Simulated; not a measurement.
The program was given this input:
Input:
```yaml
crystal:
  periodic: [false, false, false]
  atoms:
    - {symbol: O, position_ang: [-0.00000000, -0.00000000, -1.68366881]}
    - {symbol: C, position_ang: [-0.00000000, -0.00000000, -0.55245407]}
    - {symbol: S, position_ang: [0.00000000, 0.00000000, 1.04900468]}
basis:
  gaussian:
    orbitals: 6-311G__.json
hamiltonian:
  xc: hf
total_charge: 1
magnetization: {spin_polarized: true, initial_magnetization: 1}
```
The basis file holds 6-311G** in the JSON format of the Basis Set Exchange.

Task: Give the <S^2> at the level HF/6-311G** in the program.

Result: 0.842

Task: Predict the total energy from HF/6-311G**.

Result: -509.9437 Eh

Task: Predict the number of basis functions from HF/6-311G**.

Result: 63 in this run, one more than the 62 that purely spherical functions give
